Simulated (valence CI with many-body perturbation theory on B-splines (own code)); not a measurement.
Energy levels of Db54+

Calculated by configuration interaction combined with many-body perturbation theory (CI+MBPT): five valence electrons over a frozen Dirac-Fock core [Kr] 4d10, radial functions for each j: 7 s, 7 p, 7 d, 7 f, 4 g, 2 h, with the one-electron correlation potential Σ1, the two-electron term Σ2, the three-electron term Σ3, Breit, model QED; selected CI, second order for the rest, scaled by the run's own slope (own B-spline code, finite nucleus).

No measured spectrum was set against this ion. As an estimate, large intervals hold to a few tenths of a per cent, small ones and those within an open d or f shell to about a per cent. Among the levels kept, up to 920 cm⁻¹ of a level comes from second order outside the variational space, and about a tenth of that is noise between levels of different J, which matters for small intervals. Only levels of the ground parity were solved; by the run's estimate the other parity begins above the list, which can be wrong where configurations are misplaced. The start configuration was taken from a lighter ion of the sequence.

Levels 46 to 90 of 193, with energies above the lowest level, (4f5/2^5) J=5/2. "Leading %" is the weight of the configuration and term that name the level; weights of strongly mixed levels are sums over their largest components and can fall short. In the jj column 3d3/2^4 stands for four electrons in 3d with j = 3/2. Lifetimes count E1, E2, E3, M1 and M2 decay at the calculated energies, and are blank where another channel may lead or the interval is too uncertain; long ones can be off by a factor of two.

```csv
No.,Configuration,Term,J,E (cm⁻¹),Leading %,Lifetime,Leading jj
46,4f⁵,²H°,11/2,575640,38,,4f5/2^3 4f7/2^2 (96 %)
47,4f⁵,²G°,9/2,577860,27,18.8 μs,4f5/2^3 4f7/2^2 (91 %)
48,4f⁵,²D°,5/2,580240,36,9.63 μs,4f5/2^3 4f7/2^2 (97 %)
49,4f⁵,⁴G°,7/2,580600,26,4.12 μs,4f5/2^3 4f7/2^2 (93 %)
50,4f⁵,²I°,13/2,582410,29,8.58 μs,4f5/2^3 4f7/2^2 (95 %)
51,4f⁵,⁴P°,1/2,611000,48,2.57 μs,4f5/2^3 4f7/2^2 (98 %)
52,4f⁵,⁴F°,3/2,616800,30,2.18 μs,4f5/2^3 4f7/2^2 (92 %)
53,4f⁵,⁴I°,9/2,623310,21,2.82 μs,4f5/2^3 4f7/2^2 (90 %)
54,4f⁵,⁶P°,7/2,626770,35,4.88 μs,4f5/2^3 4f7/2^2 (84 %)
55,4f⁵,⁴I°,13/2,630730,27,4.70 μs,4f5/2^3 4f7/2^2 (91 %)
56,4f⁵,⁴K°,17/2,647110,38,32.7 μs,4f5/2^3 4f7/2^2 (92 %)
57,4f⁵,²H°,11/2,648590,28,,4f5/2^3 4f7/2^2 (83 %)
58,4f⁵,²H°,9/2,662200,32,15.7 μs,4f5/2^3 4f7/2^2 (92 %)
59,4f⁵,²K°,15/2,673090,27,9.08 μs,4f5/2^3 4f7/2^2 (71 %)
60,4f⁵,²I°,13/2,686000,39,,4f5/2^3 4f7/2^2 (74 %)
61,4f⁵,²H°,11/2,688370,28,,4f5/2^3 4f7/2^2 (69 %)
62,4f⁵,⁴D°,5/2,688710,32,5.32 μs,4f5/2^3 4f7/2^2 (83 %)
63,4f⁵,²F°,7/2,690800,35,,4f5/2^3 4f7/2^2 (83 %)
64,4f⁵,⁴F°,9/2,692010,27,,4f5/2^3 4f7/2^2 (92 %)
65,4f⁵,⁶H°,15/2,693540,28,2.03 μs,4f5/2^2 4f7/2^3 (80 %)
66,4f⁵,⁴I°,11/2,694400,28,1.80 μs,4f5/2^2 4f7/2^3 (62 %)
67,4f⁵,⁴F°,5/2,700610,35,4.30 μs,4f5/2^3 4f7/2^2 (83 %)
68,4f⁵,²K°,13/2,702990,26,2.11 μs,4f5/2^2 4f7/2^3 (69 %)
69,4f⁵,²P°,3/2,711080,28,,4f5/2^3 4f7/2^2 (75 %)
70,4f⁵,⁴H°,7/2,711110,25,1.22 μs,4f5/2^2 4f7/2^3 (91 %)
71,4f⁵,⁴F°,5/2,712350,35,1.36 μs,4f5/2^2 4f7/2^3 (90 %)
72,4f⁵,⁴K°,17/2,718960,41,2.62 μs,4f5/2^2 4f7/2^3 (96 %)
73,4f⁵,⁴G°,9/2,719380,24,1.60 μs,4f5/2^2 4f7/2^3 (88 %)
74,4f⁵,⁴M°,19/2,722180,62,3.09 μs,4f5/2^2 4f7/2^3 (98 %)
75,4f⁵,⁴D°,1/2,729000,40,,4f5/2^3 4f7/2^2 (75 %)
76,4f⁵,⁴D°,3/2,730470,38,1.52 μs,4f5/2^2 4f7/2^3 (83 %)
77,4f⁵,⁴I°,9/2,736920,26,1.81 μs,4f5/2^2 4f7/2^3 (94 %)
78,4f⁵,⁴K°,15/2,737140,52,2.92 μs,4f5/2^2 4f7/2^3 (94 %)
79,4f⁵,⁴M°,21/2,737240,51,,4f5/2^2 4f7/2^3 (97 %)
80,4f⁵,⁴L°,19/2,740450,50,,4f5/2^2 4f7/2^3 (99 %)
81,4f⁵,²G°,7/2,740800,29,,4f5/2^3 4f7/2^2 (74 %)
82,4f⁵,⁴P°,1/2,740980,61,1.91 μs,4f5/2^2 4f7/2^3 (90 %)
83,4f⁵,⁶F°,11/2,749830,26,2.28 μs,4f5/2^2 4f7/2^3 (85 %)
84,4f⁵,²M°,17/2,755050,41,,4f5/2^2 4f7/2^3 (97 %)
85,4f⁵,⁴H°,13/2,756030,38,2.51 μs,4f5/2^2 4f7/2^3 (96 %)
86,4f⁵,²H°,9/2,757520,35,,4f5/2^3 4f7/2^2 (73 %)
87,4f⁵,⁴G°,5/2,759010,22,1.48 μs,4f5/2^2 4f7/2^3 (90 %)
88,4f⁵,⁴K°,11/2,760270,23,2.16 μs,4f5/2^2 4f7/2^3 (94 %)
89,4f⁵,⁴D°,7/2,762920,36,2.80 μs,4f5/2^2 4f7/2^3 (85 %)
90,4f⁵,⁴H°,7/2,770630,28,1.70 μs,4f5/2^2 4f7/2^3 (87 %)
```

Where two levels of one J and parity lie close, their mixing, g and order are uncertain.

Timing: the run behind this took 5.9 min on one thread of Intel Xeon at 2.3 GHz. The host was shared with other jobs.
